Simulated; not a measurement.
The gradient vanishes at this geometry of Ga(Me)(NH2) (point group Cs).

```xyz
8

Ga     1.3650     0.3502     0.6469
C     -0.2806     0.9899    -0.6258
H     -1.2065     1.0417    -0.0478
H     -0.3388     0.3581    -1.5154
H      0.1542     1.9787    -0.8294
N      0.4528    -1.4219     0.9283
H      0.3191    -1.9556     0.0597
H     -0.4654    -1.3410     1.3837
```
Charge 0, spin multiplicity 4.

Question: Is this stationary point a minimum or a saddle point for PBE/def2-TZVP, unrestricted? Give the evidence from the Hessian.

Answer: Minimum. Vibrational wavenumbers (cm⁻¹): 133, 145, 288, 295, 399, 582 (the lowest ones). At this level the state lies 86.2 kcal/mol above the end found at multiplicity 2. At this point <S²> = 3.76.
